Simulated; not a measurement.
Starting geometry of a relaxation: S3Si2, start arrangement: trigonal bipyramid, atoms in the order Si-S-S-S-Si.

```xyz
5

Si     1.2431     0.0000     0.0000
S     -0.6215     1.0765     0.0000
S     -0.6215    -1.0765     0.0000
S      0.0000     0.0000     1.7655
Si     0.0000     0.0000    -1.7655
```
Charge 0, spin multiplicity 1.

Task: What does the optimisation end at, by PBE-D3(BJ)/def2-TZVP, restricted?

Result: After 18 energy evaluations the energy has fallen by 544.5 kJ/mol and the atoms rearrange to a network that is three-dimensional, 7 bonds (1 S with 1 neighbour, 2 S with 3 neighbours, 1 Si with 3 neighbours, 1 Si with 4 neighbours). Against the start: No longer counted as bonds: S2–S4 (2.16 → 3.88 Å), S3–S4 (2.16 → 3.88 Å). The end point (Cs): minimum.

Final geometry:
```xyz
5

Si     0.7425     0.0000     0.4714
S     -1.1814     1.0489    -0.5131
S     -1.1814    -1.0489    -0.5131
S      1.1746     0.0000     2.3859
Si     0.4459     0.0000    -1.8311
```

Another start of this set ends 80.5 kJ/mol lower at this level (planar, 5 bonds (3 S with 2 neighbours, 2 Si with 2 neighbours); C2v). The multiplicity was held at 1; other spin states were not compared, and one may lie lower. Bonds are judged by distance (1.2 times the sum of covalent radii, 1.32 for bridging hydrogen, 1.5 where pieces are held stiffly; atoms across a flat four-ring of two O, N, S or halogen bridges, and doubly bridged s-block atoms, are not joined).
